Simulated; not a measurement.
Values are calculated unless marked as measured or tabulated.
Question: These are the eigenvalues of the occupied orbitals of an atom or ion with whole-number occupations (hartree). Code: a radial shooting solver on a logarithmic mesh with Libxc functionals. Model: non-relativistic Kohn-Sham, PBE, spin-polarised, spherical densities, point nucleus.

| orbital | eigenvalue |
|---|---|
| 1s up | -5867.720 |
| 1s down | -5867.719 |
| 2s up | -1065.456 |
| 2s down | -1065.455 |
| 2p up | -1038.281 |
| 2p down | -1038.280 |
| 3s up | -290.0535 |
| 3s down | -290.0531 |
| 3p up | -276.0955 |
| 3p down | -276.0951 |
| 3d up | -249.9916 |
| 3d down | -249.9912 |
| 4s up | -83.42961 |
| 4s down | -83.42901 |
| 4p up | -76.49170 |
| 4p down | -76.49105 |
| 4d up | -63.43270 |
| 4d down | -63.43208 |
| 4f up | -44.99917 |
| 4f down | -44.99860 |
| 5s up | -21.26195 |
| 5s down | -21.26083 |
| 5p up | -18.17306 |
| 5p down | -18.17187 |
| 5d up | -12.52944 |
| 5d down | -12.52809 |
| 5f up | -5.20834 |
| 5f down | -5.20656 |
| 6s up | -3.85436 |
| 6s down | -3.85098 |
| 6p up | -2.77721 |
| 6p down | -2.77353 |
| 6d up | -1.03592 |
| 6d down | -1.02716 |
| 7s up | -0.39289 |
| 7s down | -0.33742 |
| 7p up | -0.18706 |

Which element is it, and in what charge state? The configuration may be excited. Open shells, if any, are filled with parallel spins first.

Answer: Z = 115, moscovium, charge 0: Mc in [Rn] 5f14 6d10 7s2 7p3. The list shows which subshells hold electrons but not how many an open one holds; the 1s level, -5867.7 hartree, gives Z - s = 108.3 by -(Z - s)^2/2, which with screening narrows Z to a few neighbours, and the depths of the outer levels then fix element, charge and occupations together.

Run time: the calculation behind this needed 0.57 s on one thread (processor not recorded).
